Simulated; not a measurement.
Start from `CC[O][AlH][I]` and change one atom or group to get `CC[O][InH2]`.

PBE0-D4/def2-TZVP geometries, multiplicity 1. Each molecule was computed in one conformer, which needn't be the lowest.

Elements past krypton have def2 core potentials.  Spin–orbit coupling is left out; it splits and shifts lone-pair levels of the heavy atoms by tenths of an eV.

| property | `CC[O][AlH][I]` |
| --- | --- |
| HOMO energy (PBE/def2-TZVPP) / eV | -6.63 |
| LUMO energy (B3LYP/def2-TZVPP) / eV | -1.22 |
| HOMO energy (ωB97M-V/def2-TZVPP) / eV | -9.91 |
| size of the dipole moment (PBE/def2-TZVPP) / D | 1.07 |
| LUMO energy (ωB97M-V/def2-TZVPP) / eV | 0.59 |
| LUMO energy (PBE0/def2-TZVPP) / eV | -1.04 |

Question: What does the change do to each property? (Best estimate.)

Answer: the program gave:
```csv
property,`CC[O][InH2]`,shift
HOMO energy (PBE/def2-TZVPP) / eV,-5.87,0.76
LUMO energy (B3LYP/def2-TZVPP) / eV,-1.74,-0.52
HOMO energy (ωB97M-V/def2-TZVPP) / eV,-9.60,0.31
size of the dipole moment (PBE/def2-TZVPP) / D,1.27,0.20
LUMO energy (ωB97M-V/def2-TZVPP) / eV,-0.06,-0.65
LUMO energy (PBE0/def2-TZVPP) / eV,-1.46,-0.42
```

With PBE0 the HOMO rises by 0.55 eV and the LUMO falls by 0.42 eV, so the gap narrows by about 0.97 eV. PBE moves the HOMO by 0.76 eV and ωB97M-V by 0.31 eV. Dipoles are sizes alone; their direction can turn.

B3LYP here is the variant with VWN-RPA as its local correlation; programs differ in this.

Positive LUMOs are unbound, so they and the gaps depend on the basis.

Wall-clock times of runs on species here (11 atoms): PBE0-D4/def2-TZVPP single point (2 runs), 4.4 to 4.5 s each on 2 to 4 threads; B97M-V/def2-TZVPP single point, 12 s on 2 threads; PBE0-D4/def2-TZVP relaxation (2 runs), 29 to 98 s each on 2 to 4 threads; PBE0-D4/def2-TZVP vibrational analysis, 5.3 min on 2 threads. The processor was Arm Neoverse V1 (where recorded). Some hosts were shared, and the program was a development build.
